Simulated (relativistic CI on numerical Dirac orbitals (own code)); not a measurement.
## Radial parameters of Rg⁶¹⁺

Calculated at this level of theory: Dirac-Coulomb-Breit CI, orbitals from a KLI potential per configuration, model QED, unscaled Slater integrals (own radial code, finite nucleus).

Slater integrals F^k, G^k are unscaled and averaged over j, outside the closed core [Ar] 3d10; ζ comes from projecting the Hamiltonian with its Breit term on Σ l·s of the shell.

- 4s2 4p6 4d10 4f4: F^2(4f,4f) = 469030, F^4(4f,4f) = 308440, F^6(4f,4f) = 226490, ζ(4f) = 97128 cm⁻¹; <r>(4f) = 0.2282, <r^2>(4f) = 0.05894 (bohr units).
- 4s2 4p6 4d10 4f3 5s: F^2(4f,4f) = 471300, F^4(4f,4f) = 310020, F^6(4f,4f) = 227670, ζ(4f) = 98251, G^3(4f,5s) = 64535 cm⁻¹; <r>(4f) = 0.2273, <r^2>(4f) = 0.05843, <r>(5s) = 0.3948, <r^2>(5s) = 0.1746 (bohr units).
- 4s2 4p5 4d10 4f5: ζ(4p) = 4.2665e+06, F^2(4f,4f) = 468490, F^4(4f,4f) = 308070, F^6(4f,4f) = 226200, F^2(4p,4f) = 415420, G^2(4p,4f) = 323180, G^4(4p,4f) = 238460, ζ(4f) = 96410 cm⁻¹; <r>(4p) = 0.2426, <r^2>(4p) = 0.06726, <r>(4f) = 0.2284, <r^2>(4f) = 0.05905 (bohr units).

Averages of the first 10 configurations, taken without configuration mixing, which lowers the lowest level and can move excited configurations by several eV; other configurations of the list can lie among them:

```
         Configuration  Parity  States  Average energy above the lowest level (eV)
      4s2 4p6 4d10 4f4    even    1001                                       108.7
   4s2 4p6 4d10 4f3 5s     odd     728                                       793.0
      4s2 4p5 4d10 4f5    even   12012                                      1317.5
  4s2 4p6 4d10 4f2 5s2    even      91                                      1497.0
       4s 4p6 4d10 4f5     odd    4004                                      2085.9
4s2 4p6 4d10 4f2 5s 5p     odd    1092                                      1820.2
   4s2 4p6 4d10 4f3 5d     odd    3640                                      1429.9
   4s2 4p6 4d9 4f3 5s2     odd    3640                                      1985.5
  4s2 4p6 4d10 4f2 5p2    even    1365                                      2153.8
   4s2 4p6 4d10 4f3 6s     odd     728                                      1955.5
```

The run behind this took 4.6 s (wall time) on one thread (processor not recorded).
